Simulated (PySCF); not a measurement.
C₃H₈GeO, SMILES C/C=C/[O][GeH3].

Coordinates come from a B3LYP-D3(BJ)/def2-SVP optimisation. The structure was generated by enumeration; whether it is a known compound was not checked. One conformer was computed; it need not be the lowest.

Vertical ionisation energy (IE) and electron affinity (EA) in eV. Rows of orbital energies are one-electron estimates. Where ΔSCF, EOM or ADC give a negative EA the extra electron is unbound and the value depends on the basis.

```csv
level,IE,EA
"−ε(HOMO), −ε(LUMO), HF/def2-TZVP (PySCF)",8.76,-3.31
"−ε(HOMO), −ε(LUMO), PBE/def2-TZVP (PySCF)",5.08,0.78
```
